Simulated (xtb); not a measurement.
xtb input (GFN2-xTB):

```bash
xtb mol.xyz --gfn 2 --sp --chrg 2 --uhf 1
```
mol.xyz:
```
3

Ga     0.00000000     0.00000000     0.00000000
H      0.00000000     0.00000000     1.52926202
H     -0.00000000    -0.00000000    -1.52926202
```

Output:

```
-----------------------------------------------------------
     |                   =====================                   |
     |                           x T B                           |
     |                   =====================                   |
     |                         S. Grimme                         |
     |          Mulliken Center for Theoretical Chemistry        |
     |                    University of Bonn                     |
      -----------------------------------------------------------

   xtb is free software: you can redistribute it and/or modify it under
   the terms of the GNU Lesser General Public License as published by
   the Free Software Foundation, either version 3 of the License, or
   (at your option) any later version.

   xtb is distributed in the hope that it will be useful,
   but WITHOUT ANY WARRANTY; without even the implied warranty of
   MERCHANTABILITY or FITNESS FOR A PARTICULAR PURPOSE.  See the
   GNU Lesser General Public License for more details.

   Cite this work as:
   * C. Bannwarth, E. Caldeweyher, S. Ehlert, A. Hansen, P. Pracht,
     J. Seibert, S. Spicher, S. Grimme, WIREs Comput. Mol. Sci., 2020, 11,
     e01493. DOI: 10.1002/wcms.1493

   for GFN2-xTB:
   * C. Bannwarth, S. Ehlert and S. Grimme., J. Chem. Theory Comput., 2019,
     15, 1652-1671. DOI: 10.1021/acs.jctc.8b01176
   for GFN1-xTB:
   * S. Grimme, C. Bannwarth, P. Shushkov, J. Chem. Theory Comput., 2017,
     13, 1989-2009. DOI: 10.1021/acs.jctc.7b00118
   for GFN0-xTB:
   * P. Pracht, E. Caldeweyher, S. Ehlert, S. Grimme, ChemRxiv, 2019, preprint.
     DOI: 10.26434/chemrxiv.8326202.v1
   for GFN-FF:
   * S. Spicher and S. Grimme, Angew. Chem. Int. Ed., 2020, 59, 15665-15673.
     DOI: 10.1002/anie.202004239

   for ALPB and GBSA implicit solvation:
   * S. Ehlert, M. Stahn, S. Spicher, S. Grimme, J. Chem. Theory Comput.,
     2021, 17, 4250-4261. DOI: 10.1021/acs.jctc.1c00471

   for ddCOSMO and CPCM-X implicit solvation:
   * M. Stahn, S. Ehlert, S. Grimme, J. Phys. Chem. A,
     2023, XX, XXXX-XXXX. DOI: 10.1021/acs.jpca.3c04382

   for DFT-D4:
   * E. Caldeweyher, C. Bannwarth and S. Grimme, J. Chem. Phys., 2017,
     147, 034112. DOI: 10.1063/1.4993215
   * E. Caldeweyher, S. Ehlert, A. Hansen, H. Neugebauer, S. Spicher,
     C. Bannwarth and S. Grimme, J. Chem. Phys., 2019, 150, 154122.
     DOI: 10.1063/1.5090222
   * E. Caldeweyher, J.-M. Mewes, S. Ehlert and S. Grimme, Phys. Chem. Chem. Phys.
     2020, 22, 8499-8512. DOI: 10.1039/D0CP00502A

   for sTDA-xTB:
   * S. Grimme and C. Bannwarth, J. Chem. Phys., 2016, 145, 054103.
     DOI: 10.1063/1.4959605

   in the mass-spec context:
   * V. Asgeirsson, C. Bauer and S. Grimme, Chem. Sci., 2017, 8, 4879.
     DOI: 10.1039/c7sc00601b
   * J. Koopman and S. Grimme, ACS Omega 2019, 4, 12, 15120-15133.
     DOI: 10.1021/acsomega.9b02011

   for metadynamics refer to:
   * S. Grimme, J. Chem. Theory Comput., 2019, 155, 2847-2862
     DOI: 10.1021/acs.jctc.9b00143

   for SPH calculations refer to:
   * S. Spicher and S. Grimme, J. Chem. Theory Comput., 2021, 17, 1701-1714
     DOI: 10.1021/acs.jctc.0c01306

   for ONIOM refer to:
   * C. Plett, A. Katbashev, S. Ehlert, S. Grimme, M. Bursch,
     Phys. Chem. Chem. Phys., 2023, 25, 17860-17868. DOI: 10.1039/D3CP02178E

   for DIPRO refer to:
   * J. Kohn, N. Gildemeister, S. Grimme, D. Fazzi, A. Hansen,
     J. Chem. Phys., 2023, just accepted.

   for PTB refer to:
   * S. Grimme, M. Mueller, A. Hansen, J. Chem. Phys., 2023, 158, 124111.
     DOI: 10.1063/5.0137838

   with help from (in alphabetical order)
   P. Atkinson, C. Bannwarth, F. Bohle, G. Brandenburg, E. Caldeweyher
   M. Checinski, S. Dohm, S. Ehlert, S. Ehrlich, I. Gerasimov, C. Hölzer
   A. Katbashev, J. Kohn, J. Koopman, C. Lavigne, S. Lehtola, F. März, M. Müller,
   F. Musil, H. Neugebauer, J. Pisarek, C. Plett, P. Pracht, F. Pultar,
   J. Seibert, P. Shushkov, S. Spicher, M. Stahn, M. Steiner, T. Strunk,
   J. Stückrath, T. Rose, and J. Unsleber

   ID    Z sym.   atoms
    1   31 Ga     1
    2    1 H      2, 3

           -------------------------------------------------
          |                Calculation Setup                |
           -------------------------------------------------

           -------------------------------------------------
          |                 G F N 2 - x T B                 |
           -------------------------------------------------

        Reference                      10.1021/acs.jctc.8b01176
      * Hamiltonian:
        H0-scaling (s, p, d)           1.850000    2.230000    2.230000
        zeta-weighting                 0.500000
      * Dispersion:
        s8                             2.700000
        a1                             0.520000
        a2                             5.000000
        s9                             5.000000
      * Repulsion:
        kExp                           1.500000    1.000000
        rExp                           1.000000
      * Coulomb:
        alpha                          2.000000
        third order                    shell-resolved
        anisotropic                    true
        a3                             3.000000
        a5                             4.000000
        cn-shift                       1.200000
        cn-exp                         4.000000
        max-rad                        5.000000

          ...................................................
          :                      SETUP                      :
          :.................................................:
          :  # basis functions                  12          :
          :  # atomic orbitals                  11          :
          :  # shells                            5          :
          :  # electrons                         3          :
          :  max. iterations                   250          :
          :  Hamiltonian                  GFN2-xTB          :
          :  restarted?                      false          :
          :  GBSA solvation                  false          :
          :  PC potential                    false          :
          :  electronic temp.          300.0000000     K    :
          :  accuracy                    1.0000000          :
          :  -> integral cutoff          0.2500000E+02      :
          :  -> integral neglect         0.1000000E-07      :
          :  -> SCF convergence          0.1000000E-05 Eh   :
          :  -> wf. convergence          0.1000000E-03 e    :
          :  Broyden damping             0.4000000          :
          :  net charge                          2          :
          :  unpaired electrons                  1          :
          ...................................................

 iter      E             dE          RMSdq      gap      omega  full diag
   1     -0.8485191 -0.848519E+00  0.146E+01    3.07       0.0  T
   2     -0.8866194 -0.381003E-01  0.128E+01    3.61       1.0  T
   3     -0.8876540 -0.103467E-02  0.494E+00    3.97       1.0  T
   4     -0.8888317 -0.117764E-02  0.455E-01    3.82       1.0  T
   5     -0.8888827 -0.510548E-04  0.194E-01    3.84       1.0  T
   6     -0.8888898 -0.707439E-05  0.377E-03    3.83      15.3  T
   7     -0.8888898 -0.202868E-07  0.303E-03    3.83      19.1  T
   8     -0.8888898 -0.175299E-08  0.323E-04    3.83     178.9  T
   9     -0.8888898 -0.432088E-11  0.462E-06    3.83   12503.7  T

   *** convergence criteria satisfied after 9 iterations ***

         #    Occupation            Energy/Eh            Energy/eV
      -------------------------------------------------------------
         1        2.0000           -1.1308940             -30.7732
         2        1.0000           -0.9574871             -26.0546 (HOMO)
         3                         -0.8168489             -22.2276 (LUMO)
         4                         -0.6881934             -18.7267
         5                         -0.6881934             -18.7267
         6                         -0.5725174             -15.5790
         7                         -0.5725174             -15.5790
       ...                                ...                  ...
        11                          0.5411045              14.7242
      -------------------------------------------------------------
                  HL-Gap            0.1406382 Eh            3.8270 eV
             Fermi-level           -0.9656793 Eh          -26.2775 eV

 SCC (total)                   0 d,  0 h,  0 min,  0.003 sec
 SCC setup                      ...        0 min,  0.000 sec (  4.539%)
 Dispersion                     ...        0 min,  0.000 sec (  2.116%)
 classical contributions        ...        0 min,  0.000 sec (  0.977%)
 integral evaluation            ...        0 min,  0.000 sec ( 14.429%)
 iterations                     ...        0 min,  0.002 sec ( 59.984%)
 molecular gradient             ...        0 min,  0.000 sec ( 10.384%)
 printout                       ...        0 min,  0.000 sec (  6.809%)

         :::::::::::::::::::::::::::::::::::::::::::::::::::::
         ::                     SUMMARY                     ::
         :::::::::::::::::::::::::::::::::::::::::::::::::::::
         :: total energy              -0.878580907196 Eh    ::
         :: gradient norm              0.048067451431 Eh/a0 ::
         :: HOMO-LUMO gap              3.826959972576 eV    ::
         ::.................................................::
         :: SCC energy                -0.888889837494 Eh    ::
         :: -> isotropic ES            0.544005767910 Eh    ::
         :: -> anisotropic ES         -0.016572676763 Eh    ::
         :: -> anisotropic XC          0.000819336756 Eh    ::
         :: -> dispersion             -0.000142914232 Eh    ::
         :: repulsion energy           0.010308930298 Eh    ::
         :: add. restraining           0.000000000000 Eh    ::
         :: total charge               2.000000000000 e     ::
         :::::::::::::::::::::::::::::::::::::::::::::::::::::

           -------------------------------------------------
          |                Property Printout                |
           -------------------------------------------------

    * Orbital Energies and Occupations

         #    Occupation            Energy/Eh            Energy/eV
      -------------------------------------------------------------
         1        2.0000           -1.1308940             -30.7732
         2        1.0000           -0.9574871             -26.0546 (HOMO)
         3                         -0.8168489             -22.2276 (LUMO)
         4                         -0.6881934             -18.7267
         5                         -0.6881934             -18.7267
         6                         -0.5725174             -15.5790
         7                         -0.5725174             -15.5790
         8                         -0.5365942             -14.6015
         9                         -0.5365942             -14.6015
        10                          0.2496592               6.7936
        11                          0.5411045              14.7242
      -------------------------------------------------------------
                  HL-Gap            0.1406382 Eh            3.8270 eV
             Fermi-level           -0.9656793 Eh          -26.2775 eV

     #   Z          covCN         q      C6AA      α(0)
     1  31 Ga       1.821     1.072   193.540    31.230
     2   1 H        0.910     0.464     0.376     0.959
     3   1 H        0.910     0.464     0.376     0.959

 Mol. C6AA /au·bohr⁶  :        227.670585
 Mol. C8AA /au·bohr⁸  :      22978.319690
 Mol. α(0) /au        :         33.148782

Wiberg/Mayer (AO) data.
largest (>0.10) Wiberg bond orders for each atom

 ---------------------------------------------------------------------------
     #   Z sym  total        # sym  WBO       # sym  WBO       # sym  WBO
Note: The following floating-point exceptions are signalling: IEEE_DENORMAL
normal termination of xtb
 ---------------------------------------------------------------------------
     1  31 Ga   1.004 --     2 H    0.502     3 H    0.502
     2   1 H    0.658 --     1 Ga   0.502     3 H    0.156
     3   1 H    0.658 --     1 Ga   0.502     2 H    0.156
 ---------------------------------------------------------------------------

Topologies differ in total number of bonds
Writing topology from bond orders to xtbtopo.mol

molecular dipole:
                 x           y           z       tot (Debye)
 q only:        0.000       0.000      -0.000
   full:       -0.000      -0.000      -0.000       0.000
molecular quadrupole (traceless):
                xx          xy          yy          xz          yz          zz
 q only:       -3.877       0.000      -3.877       0.000       0.000       7.754
  q+dip:       -4.496       0.000      -4.496       0.000      -0.000       8.993
   full:       -3.046       0.000      -3.046       0.000      -0.000       6.092

           -------------------------------------------------
          | TOTAL ENERGY               -0.878580907196 Eh   |
          | GRADIENT NORM               0.048067451431 Eh/α |
          | HOMO-LUMO GAP               3.826959972576 eV   |
           -------------------------------------------------

------------------------------------------------------------------------
------------------------------------------------------------------------
 total:
 SCF:
```
